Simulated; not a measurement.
System: C2HF3, charge 0, singlet. C2HF3 (1,1,2-trifluoroethene, SMILES FC=C(F)F).
B3LYP-D3(BJ)/def2-TZVP minimum from the program:
```xyz
6

F      1.7095     0.7692     0.1822
C      0.9284    -0.3166     0.0722
C     -0.3821    -0.1948    -0.0416
F     -1.0399     0.9450    -0.0594
F     -1.1931    -1.2324    -0.1525
H      1.4347    -1.2680     0.0833
```

Total energies in cc-pVDZ, 30 correlated electrons, 5 frozen orbitals. UHF or UKS for unpaired electrons; spin-orbit terms are left out. Cores are frozen in correlated methods. No relativity.

| method | program | energy (Eh) | minus CCSDT(Q) (mEh) |
|---|---|---|---|
| HF | unnamed code | -374.59415 | 852.79 |
| MP2 | unnamed code | -375.40368 | 43.26 |
| CCSD | unnamed code | -375.42403 | 22.91 |
| CCSD(T) | unnamed code | -375.44407 | 2.87 |
| CCSDT(Q) | unnamed code | -375.44694 | 0.00 |

Rough core times of the program's runs on a shared machine: CCSD(T) under 20 s, CCSDT(Q) 20 min.
